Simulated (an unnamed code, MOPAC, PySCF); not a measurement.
C4H11BiO2, SMILES `C[C](C)(C)[Bi]([OH])[OH]`, neutral singlet in the gas phase. In the def2 sets core potentials replace the inner electrons of Bi.

Z-matrix (Å, degrees):
```
C
C 1 1.5184
H 2 1.1013 1 111.06
H 2 1.1022 3 108.87 1 -123.03
H 2 1.1061 3 108.05 4 -115.88
C 1 1.5205 2 111.75 3 -174.11
H 6 1.1025 1 111.68 2 57.39
H 6 1.1032 7 108.08 1 -124.06
H 6 1.1062 7 107.19 8 -114.85
C 1 1.5212 2 111.37 3 59.35
H 10 1.1011 1 111.05 2 -57.81
H 10 1.1037 11 108.29 1 123.59
H 10 1.1063 11 107.95 12 115.31
Bi 1 2.3053 2 107.30 3 -56.23
O 14 2.0970 1 96.19 2 -39.37
H 15 0.9667 14 108.79 1 48.13
O 14 2.1078 15 97.09 16 -39.52
H 17 0.9648 14 110.81 15 -82.73
```
Charge 0, spin multiplicity 1.

All levels are single points at this geometry (PBE0-D3(BJ)/def2-SVP); Pople sets use spherical d functions. Orbital energies aren't observables, and empty levels follow the basis.

CAM-B3LYP-D3(BJ)/def2-TZVP in the unnamed code gives dipole (D) = 2.06.

Problem. Estimate the dipole (D) from each of these levels: B3LYP-D3(BJ)/def2-TZVP in the unnamed code; PBE-D3(BJ)/def2-TZVP in the unnamed code; PBE/6-31G* (LANL2DZ on Bi) in PySCF; HF/6-31G* (LANL2DZ on Bi) in PySCF; AM1 in MOPAC; PM3 in MOPAC; PM6 in MOPAC; PM7 in MOPAC.

Solution. 
```json
[
 {"level": "B3LYP-D3(BJ)/def2-TZVP in the unnamed code", "dipole (D)": "1.97"},
 {"level": "PBE-D3(BJ)/def2-TZVP in the unnamed code", "dipole (D)": "1.76"},
 {"level": "PBE/6-31G* (LANL2DZ on Bi) in PySCF", "dipole (D)": "1.59"},
 {"level": "HF/6-31G* (LANL2DZ on Bi) in PySCF", "dipole (D)": "2.49"},
 {"level": "AM1 in MOPAC", "dipole (D)": "11.09"},
 {"level": "PM3 in MOPAC", "dipole (D)": "3.62"},
 {"level": "PM6 in MOPAC", "dipole (D)": "3.73"},
 {"level": "PM7 in MOPAC", "dipole (D)": "4.66"}
]
```
